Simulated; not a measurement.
Values are calculated unless marked as measured or tabulated.
Species: Pa. Configuration: [Rn] 5f2 6d1 7s2 (the NIST ground configuration).

Code: a radial shooting solver on a logarithmic mesh with Libxc functionals. Model: Dirac Kohn-Sham, relativistic LDA (MacDonald-Vosko exchange, VWN5 correlation), spin-unpolarised, spherical densities, finite nucleus; open shells are shared between the two j in proportion to 2j + 1; Fermi nuclear charge, rms radius 5.6995 fm.

Energy parts (Ry):
part                        energy
total                  -54415.9210
kinetic                 65854.3073
electron-nucleus      -139863.1889
Hartree                 20372.0474
exchange-correlation     -779.0868

Orbitals (lengths in bohr, moments of r in powers of bohr):
orbital,occ.,eigenvalue (Ry),<r^4>,<1/r>
1s1/2,2,-8213.678,2.120e-07,119.4
2s1/2,2,-1529.270,0.00002888,30.13
2p1/2,2,-1476.160,0.00001654,30.09
2p3/2,4,-1213.875,0.00003051,22.43
3s1/2,2,-384.8290,0.001026,10.99
3p1/2,2,-360.2923,0.0008694,10.91
3p3/2,4,-299.9622,0.001359,8.878
3d3/2,4,-260.3321,0.0008603,8.789
3d5/2,6,-247.9339,0.0009788,8.372
4s1/2,2,-97.24472,0.02096,4.715
4p1/2,2,-86.14744,0.02135,4.609
4p3/2,4,-70.47849,0.03217,3.906
4d3/2,4,-52.56020,0.03393,3.730
4d5/2,6,-49.65101,0.03805,3.583
4f5/2,6,-26.00706,0.04151,3.314
4f7/2,8,-25.25364,0.04391,3.259
5s1/2,2,-21.42649,0.3857,2.087
5p1/2,2,-17.13360,0.4664,1.976
5p3/2,4,-13.45975,0.7115,1.716
5d3/2,4,-7.14062,1.241,1.492
5d5/2,6,-6.59592,1.411,1.437
6s1/2,2,-3.33290,9.468,0.8781
6p1/2,2,-2.10068,15.72,0.7753
6p3/2,4,-1.50182,27.26,0.6660
7s1/2,2,-0.31572,567.0,0.3048
5f5/2,0.857143,-0.21668,27.90,0.8669
6d3/2,0.4,-0.20728,288.0,0.4061
6d5/2,0.6,-0.17293,378.6,0.3810
5f7/2,1.14286,-0.16486,36.02,0.8387
7p1/2,0,-0.12392,1809,0.2307
7p3/2,0,-0.08149,3339,0.1976

The highest occupied level is 5f7/2 at -2.243 eV. The density falls to 0.001 e/bohr^3 at r = 5.42 bohr.

The run behind this took 0.23 s of wall time on one thread (processor not recorded).
